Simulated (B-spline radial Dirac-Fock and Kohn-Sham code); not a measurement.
# Magnetic form factor of the 4f shell of Pa³⁶⁺

System: Pa³⁶⁺, [Kr] 4d10 4f9.

Level of theory: relativistic Hartree-Fock (Dirac-Fock) wave functions, averaged over the configuration; a radial finite-basis atomic code. ⟨j_K⟩ is the integral of the 4f radial density with the spherical Bessel function j_K(4πsr), s = sin θ/λ.

Hund's rules give S = 5/2, L = 5, J = 15/2 for 4f9, so g = 1.333, and the dipole approximation is F = ⟨j0⟩ + C₂⟨j2⟩ with C₂ = (2 − g)/g = 0.500.

```tsv
s (Å⁻¹)	⟨j0⟩	⟨j2⟩	⟨j4⟩	⟨j6⟩	F (dipole)
0	1.0000	0.0000	0.0000	0.0000	1.0000
0.05	0.9977	0.0009	0.0000	0.0000	0.9982
0.1	0.9910	0.0036	0.0000	0.0000	0.9928
0.15	0.9798	0.0080	0.0000	0.0000	0.9839
0.2	0.9644	0.0141	0.0001	0.0000	0.9715
0.25	0.9450	0.0217	0.0002	0.0000	0.9559
0.3	0.9217	0.0308	0.0004	0.0000	0.9371
0.35	0.8949	0.0411	0.0007	0.0000	0.9155
0.4	0.8650	0.0524	0.0012	0.0000	0.8912
0.45	0.8322	0.0646	0.0018	0.0000	0.8645
0.5	0.7970	0.0774	0.0027	0.0001	0.8357
0.6	0.7208	0.1042	0.0053	0.0002	0.7729
0.7	0.6397	0.1311	0.0092	0.0004	0.7052
0.8	0.5567	0.1565	0.0144	0.0008	0.6349
0.9	0.4747	0.1791	0.0210	0.0015	0.5643
1	0.3961	0.1981	0.0288	0.0026	0.4951
1.1	0.3228	0.2126	0.0377	0.0041	0.4291
1.2	0.2560	0.2225	0.0473	0.0062	0.3673
1.4	0.1452	0.2284	0.0673	0.0119	0.2594
1.6	0.0650	0.2186	0.0860	0.0196	0.1743
```

Radial moments of the shell: ⟨r²⟩ = 0.1228, ⟨r⁴⟩ = 0.02458, ⟨r⁶⟩ = 0.007329 in powers of bohr.

Values without a named source are computed, but for edge energies of neutral atoms, which are taken from tables.
